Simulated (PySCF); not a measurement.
## Levels of Th⁷⁹⁺ from EOM-EA-GCCSD

Reference: closed-shell Th⁸⁰⁺, [Ne]; one electron is added. Calculated with PySCF 2.14, two-component X2C-1e with screened spin-orbit coupling, an even-tempered Gaussian basis (16 s from 18 bohr⁻², ratio 2.6; 14 p from 24 bohr⁻², ratio 2.6; 6 d from 24 bohr⁻², ratio 2.8; 3 f from 500 bohr⁻², ratio 2.8); frozen 1s2; the 50 highest virtual spinors dropped; of the others 52 kept and the rest restored at second order. No Breit or QED terms. Binding energies in eV.

```json
{"level": "3s1/2", "Koopmans": "11526.5", "second order": "11527.5", "EOM-CCSD": "11527.5"}
{"level": "3p1/2", "Koopmans": "11306.0", "second order": "11307.2", "EOM-CCSD": "11307.2"}
{"level": "3p3/2", "Koopmans": "10334.9", "second order": "10335.8", "EOM-CCSD": "10335.8"}
{"level": "3d3/2", "Koopmans": "10091.1", "second order": "10091.9", "EOM-CCSD": "10091.9"}
{"level": "3d5/2", "Koopmans": "9882.3", "second order": "9883.0", "EOM-CCSD": "9883.0"}
```

Electric-dipole lines between these computed levels:

| lower | upper | ΔE (eV) | vacuum wavelength (nm) |
| --- | --- | --- | --- |
| 3s1/2 | 3p1/2 | 220.32 | 5.627 |
| 3s1/2 | 3p3/2 | 1191.7 | 1.040 |
| 3p1/2 | 3d3/2 | 1215.3 | 1.020 |
| 3p3/2 | 3d3/2 | 243.92 | 5.083 |
| 3p3/2 | 3d5/2 | 452.84 | 2.738 |

For comparison, the ionisation energy of Th⁷⁹⁺ is 11510 ± 140 eV (theoretical estimate listed by NIST; NIST Atomic Spectra Database, ionization energies).

Only part of the computed levels is shown.
